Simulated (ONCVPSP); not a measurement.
## Pseudopotential generation for Zn: ONCV, PBE, scalar-relativistic.

ONCVPSP 4.0.1 was run on this input:

```
# ATOM AND REFERENCE CONFIGURATION
# atsym  z   nc   nv     iexc    psfile
  Zn 30.00    3    4        4      upf
#
#   n    l    f
    1    0    2.00
    2    0    2.00
    2    1    6.00
    3    0    2.00
    3    1    6.00
    3    2   10.00
    4    0    2.00
#
# PSEUDOPOTENTIAL AND OPTIMIZATION
# lmax
    3
#
#   l,   rc,      ep,       ncon, nbas, qcut
    0    1.15    0.00    4    7   10.50
    1    1.00    0.00    5    9   14.20
    2    1.25    0.00    5   10   10.80
    3    1.15    0.37    3    8   10.20
#
# LOCAL POTENTIAL
# lloc, lpopt,  rc(5),   dvloc0
    4    5    0.65    0.00
#
# VANDERBILT-KLEINMAN-BYLANDER PROJECTORs
# l, nproj, debl
    0    2    1.50
    1    2    0.90
    2    2    3.60
    3    2    2.40
#
# MODEL CORE CHARGE
# icmod, fcfact, rcfact
    3    4.75    1.80
#
# LOG DERIVATIVE ANALYSIS
# epsh1, epsh2, depsh
   -6.00    5.00    0.04
#
# OUTPUT GRID
# rlmax, drl
    6.00    0.01
#
# TEST CONFIGURATIONS
# ncnf
    4
# nvcnf
#   n    l    f
    4
    3    0    2.00
    3    1    6.00
    3    2   10.00
    4    0    1.00
#
    4
    3    0    2.00
    3    1    6.00
    3    2   10.00
    4    0    0.00
#
    4
    3    0    2.00
    3    1    6.00
    3    2    9.00
    4    0    0.00
#
    5
    3    0    2.00
    3    1    6.00
    3    2   10.00
    4    0    1.00
    4    1    1.00
#
```

Command:

```bash
oncvpsp.x < Zn.dat > Zn.out
```

Resulting log (shortened: citation, most of the input echo, consistency checks and plot data are left out):

```
ONCVPSP  (Optimized Norm-Conservinng Vanderbilt PSeudopotential)
scalar-relativistic version 4.0.1

#   n    l    f        energy (Ha)
    1    0    2.00    -3.5006446E+02
    2    0    2.00    -4.2567923E+01
    2    1    6.00    -3.6897366E+01
    3    0    2.00    -4.7492011E+00
    3    1    6.00    -3.0649849E+00
    3    2   10.00    -3.7265387E-01
    4    0    2.00    -2.1971926E-01

Reference configufation results
  iterations    29
  all-electron total energy (Ha)   -1.79601874D+03

Begin loop to  construct optimized pseudo wave functions
and semi-local pseudopoentials for all angular momenta

Calculating optimized projector #   1

 for l=   0

    Fraction of norm inside rc  0.949240
    Optimizing pswf for qcut=  10.50 a_B^-1,  ecut=  55.10 Ha
    Residual kinetic energy error=  5.05D-06 Ha

    Energy error per electron        Cutoff
         Ha          eV             Ha
         0.01000     0.27211       26.56
         0.00100     0.02721       38.76
         0.00010     0.00272       46.38
         0.00001     0.00027       53.12

Calculating optimized projector #   2

 for l=   0

    Fraction of norm inside rc  0.036656
    Optimizing pswf for qcut=  10.50 a_B^-1,  ecut=  55.10 Ha
    Residual kinetic energy error=  5.23D-06 Ha

    Energy error per electron        Cutoff
         Ha          eV             Ha
         0.01000     0.27211       10.53
         0.00100     0.02721       33.05
         0.00010     0.00272       44.38
         0.00001     0.00027       52.80

WARNING wellstate: negative energy specified for n= 4 l=  1
WARNING scattering state with energy  0.25000000
WARNING will be used for the first projector

   Wellstate for l =  1  n =  4
     eigenvalue =   0.2500
     asymptotic potential =   0.7500
     half-point radius =  3.1100

Calculating optimized projector #   1

 for l=   1

    Fraction of norm inside rc  0.850081
    Optimizing pswf for qcut=  14.21 a_B^-1,  ecut= 101.02 Ha
    Residual kinetic energy error=  2.10D-06 Ha

    Energy error per electron        Cutoff
         Ha          eV             Ha
         0.01000     0.27211       38.36
         0.00100     0.02721       47.36
         0.00010     0.00272       58.26
         0.00001     0.00027       88.69

Calculating optimized projector #   2

 for l=   1

    Fraction of norm inside rc  0.036521
    Optimizing pswf for qcut=  14.21 a_B^-1,  ecut= 101.02 Ha
    Residual kinetic energy error=  4.04D-07 Ha

    Energy error per electron        Cutoff
         Ha          eV             Ha
         0.01000     0.27211       28.60
         0.00100     0.02721       39.51
         0.00010     0.00272       48.53
         0.00001     0.00027       75.90

   Wellstate for l =  2  n =  5
     eigenvalue =   3.2273
     asymptotic potential =   3.7273
     half-point radius =  2.7229

Calculating optimized projector #   1

 for l=   2

    Fraction of norm inside rc  0.799496
    Optimizing pswf for qcut=  10.79 a_B^-1,  ecut=  58.22 Ha
    Residual kinetic energy error=  1.15D-03 Ha

    Energy error per electron        Cutoff
         Ha          eV             Ha
         0.01000     0.27211       49.87
         0.00100     0.02721       59.72
         0.00010     0.00272      220.20
         0.00001     0.00027      252.36

Calculating optimized projector #   2

 for l=   2

    Fraction of norm inside rc  0.093768
    Optimizing pswf for qcut=  10.79 a_B^-1,  ecut=  58.22 Ha
    Residual kinetic energy error=  2.24D-03 Ha

    Energy error per electron        Cutoff
         Ha          eV             Ha
         0.01000     0.27211       51.08
         0.00100     0.02721       65.76
         0.00010     0.00272      250.41
         0.00001     0.00027      297.46

   Wellstate for l =  3  n =  4
     eigenvalue =   0.3700
     asymptotic potential =   0.8700
     half-point radius =  8.8478

   Wellstate for l =  3  n =  5
     eigenvalue =   2.7700
     asymptotic potential =   3.2700
     half-point radius =  3.3472

Calculating optimized projector #   1

 for l=   3

    Fraction of norm inside rc  0.000069
    Optimizing pswf for qcut=  10.21 a_B^-1,  ecut=  52.09 Ha
    Residual kinetic energy error=  7.54D-09 Ha

    Energy error per electron        Cutoff
         Ha          eV             Ha
         0.01000     0.27211        0.88
         0.00100     0.02721        1.88
         0.00010     0.00272        5.71
         0.00001     0.00027       16.68

Calculating optimized projector #   2

 for l=   3

    Fraction of norm inside rc  0.036265
    Optimizing pswf for qcut=  10.21 a_B^-1,  ecut=  52.09 Ha
    Residual kinetic energy error=  1.63D-05 Ha

    Energy error per electron        Cutoff
         Ha          eV             Ha
         0.01000     0.27211       18.59
         0.00100     0.02721       33.17
         0.00010     0.00272       44.78
         0.00001     0.00027       54.32

Construct Vanderbilt / Kleinmman-Bylander projectors

B matrix Hermiticity error, ll=   0
   1   2    5.5428E-04

  Orthonormal projector coefficients  2.3915E+01  3.6027E+00

B matrix Hermiticity error, ll=   1
   1   2    4.3886E-04

  Orthonormal projector coefficients  1.3287E+01  2.0735E+00

B matrix Hermiticity error, ll=   2
   1   2   -4.2418E-04

  Orthonormal projector coefficients -8.7027E+00 -5.5075E+00

B matrix Hermiticity error, ll=   3
   1   2    8.5104E-07

  Orthonormal projector coefficients -1.0576E+01 -4.8043E+00

Model core correction analysis
  based on d2Exc/dn_idn_j

d2excae - all-electron derivatives

   -4.422430D-02   -4.108143D-02   -3.009841D-02   -1.791750D-03
   -4.108160D-02   -3.956075D-02   -2.971718D-02   -2.123797D-03
   -3.009875D-02   -2.971738D-02   -2.747084D-02   -6.134413D-03
   -1.791628D-03   -2.123548D-03   -6.133193D-03   -3.284590D-02

d2excps - pseudofunction derivatives with no core correction

   -5.445720D-02   -4.302789D-02   -3.031370D-02   -2.592689D-03
   -4.302984D-02   -4.094094D-02   -3.153043D-02   -2.317789D-03
   -3.031405D-02   -3.153057D-02   -2.875716D-02   -5.989148D-03
   -2.592912D-03   -2.317553D-03   -5.987927D-03   -3.288997D-02

rms 2nd derivative error    2.783065E-03

rmatch, rhocmatch    0.3465   74.3235

Teter function model core charge with specified parameters

d2excps - pseudofunction derivatives with core correction

   -3.516181D-02   -3.374593D-02   -2.692968D-02   -1.515335D-03
   -3.374590D-02   -3.390376D-02   -2.841872D-02   -1.827899D-03
   -2.692967D-02   -2.841875D-02   -2.721987D-02   -5.814138D-03
   -1.515192D-03   -1.827638D-03   -5.812915D-03   -3.282949D-02

rms 2nd derivative error    3.919543E-03

Pseudoatom total energy -222.611573

Diagnostic tests using Vanderbilt-Kleinman-Bylander pseudopotentials
  1 or more projectors used as specified by nproj input data

   l    rcore       rmatch      e in        delta e   norm test  slope test

   0   1.1531527   1.1881649  -4.7492011   0.0000090   1.0002568   1.0002376
   0   1.1531527   1.1881649  -0.2197193   0.0000076   1.0000553   1.0000446

   1   1.0049241   1.0354358  -3.0649849  -0.0000027   1.0002192   1.0002494
   1   1.0049241   1.0354358   0.2500000   0.0000769   1.0004840   1.0004840

   2   1.2538875   1.2919582  -0.3726539  -0.0000050   1.0001388   1.0001521
   2   1.2538875   1.2919582   3.2273461   0.0001016   1.0002549   1.0002549

   3   1.1531527   1.1881649   0.3700000  -0.0000964   1.0000679   1.0000679
   3   1.1531527   1.1881649   2.7700000   0.0000399   1.0001316   1.0001316

 Testing for bound ghosts
   n   l    E NL Schr. Eq   E Basis Diag.   E Cutoff

   1   0       -4.749192       -4.749185    142.97
   2   0       -0.219712       -0.022260    142.97

   2   1       -3.064988       -3.064831    391.95

   3   2       -0.372659       -0.369399    352.68

 Testing for highly-localized positive-energy ghosts
       l    <radius>/rc     E Basis Diag.   E Cutoff

       0        0.957305       17.254003    142.97  WARNING - GHOST(+)

Test configuration 0

   n   l     f        eae           eps        diff
   1   0  2.0000 -350.06445616
   2   0  2.0000  -42.56792348
   2   1  6.0000  -36.89736575
   3   0  2.0000   -4.74920109   -4.74919210    8.99D-06
   3   1  6.0000   -3.06498485   -3.06498754   -2.69D-06
   3   2 10.0000   -0.37265387   -0.37265890   -5.03D-06
   4   0  2.0000   -0.21971926   -0.21971169    7.57D-06

    Total energies and differences
      AE_ref= -1.79601874D+03  AE_tst= -1.79601874D+03  dif=  0.00D+00
      PS_ref= -2.22611573D+02  PS_tst= -2.22611573D+02  dif=  3.92D-12
      PSP excitation error= -3.92D-12

Test configuration 1

   n   l     f        eae           eps        diff
   1   0  2.0000 -350.42135238
   2   0  2.0000  -42.91734076
   2   1  6.0000  -37.24740084
   3   0  2.0000   -5.10449800   -5.10477750   -2.80D-04
   3   1  6.0000   -3.42081080   -3.42078341    2.74D-05
   3   2 10.0000   -0.72618666   -0.72653909   -3.52D-04
   4   0  1.0000   -0.51441851   -0.51430302    1.15D-04

    Total energies and differences
      AE_ref= -1.79601874D+03  AE_tst= -1.79565534D+03  dif=  3.63D-01
      PS_ref= -2.22611573D+02  PS_tst= -2.22248188D+02  dif=  3.63D-01
      PSP excitation error=  1.58D-05

Test configuration 2

   n   l     f        eae           eps        diff
   1   0  2.0000 -350.83756540
   2   0  2.0000  -43.32207430
   2   1  6.0000  -37.65307431
   3   0  2.0000   -5.51656336   -5.51753997   -9.77D-04
   3   1  6.0000   -3.83325218   -3.83336185   -1.10D-04
   3   2 10.0000   -1.13393886   -1.13486632   -9.27D-04

    Total energies and differences
      AE_ref= -1.79601874D+03  AE_tst= -1.79497759D+03  dif=  1.04D+00
      PS_ref= -2.22611573D+02  PS_tst= -2.21570569D+02  dif=  1.04D+00
      PSP excitation error=  1.49D-04

Test configuration 3

   n   l     f        eae           eps        diff
   1   0  2.0000 -351.62881192
   2   0  2.0000  -44.13272502
   2   1  6.0000  -38.46184034
   3   0  2.0000   -6.28704514   -6.28884411   -1.80D-03
   3   1  6.0000   -4.59603184   -4.59677072   -7.39D-04
   3   2  9.0000   -1.86385530   -1.86195092    1.90D-03

    Total energies and differences
      AE_ref= -1.79601874D+03  AE_tst= -1.79348800D+03  dif=  2.53D+00
      PS_ref= -2.22611573D+02  PS_tst= -2.20080917D+02  dif=  2.53D+00
      PSP excitation error=  8.42D-05

Test configuration 4

   n   l     f        eae           eps        diff
   1   0  2.0000 -350.14717402
   2   0  2.0000  -42.64629352
   2   1  6.0000  -36.97601048
   3   0  2.0000   -4.83172740   -4.83205802   -3.31D-04
   3   1  6.0000   -3.14775197   -3.14781012   -5.81D-05
   3   2 10.0000   -0.45364362   -0.45388726   -2.44D-04
   4   0  1.0000   -0.27200652   -0.27196360    4.29D-05
   4   1  1.0000   -0.07720344   -0.07718953    1.39D-05

    Total energies and differences
      AE_ref= -1.79601874D+03  AE_tst= -1.79583182D+03  dif=  1.87D-01
      PS_ref= -2.22611573D+02  PS_tst= -2.22424642D+02  dif=  1.87D-01
      PSP excitation error= -2.79D-06
```

The run took about 5.3 s on one core of a shared server CPU.
